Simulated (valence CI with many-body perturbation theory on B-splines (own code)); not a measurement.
Which ion has this spectrum?

A relativistic CI+MBPT calculation for an atom or ion with 73 electrons gives these levels (cm⁻¹):

```tsv
J	Parity	E	g
5/2	even	0	1.23
5/2	even	358139	1.32
7/2	even	389538	1.18
3/2	even	394202	1.12
11/2	even	397719	1.09
9/2	even	410400	1.13
5/2	even	420382	1.12
7/2	even	431346	1.06
1/2	even	432725	1.70
3/2	even	482613	0.81
5/2	even	743898	1.35
7/2	even	769894	1.21
11/2	even	775118	1.10
9/2	even	778477	1.15
```

The energies are calculated, and their last digits are not significant.

Which is it?
A. Nh40+
B. Ts44+
C. Lv43+
D. Og45+

C. Lv43+, ground level (5d3/2^4 5d5/2) J=5/2.

Run time: the calculation behind this took 8.2 min of wall time on one thread of Intel Xeon at 2.3 GHz. The host was shared, so the time is rough.
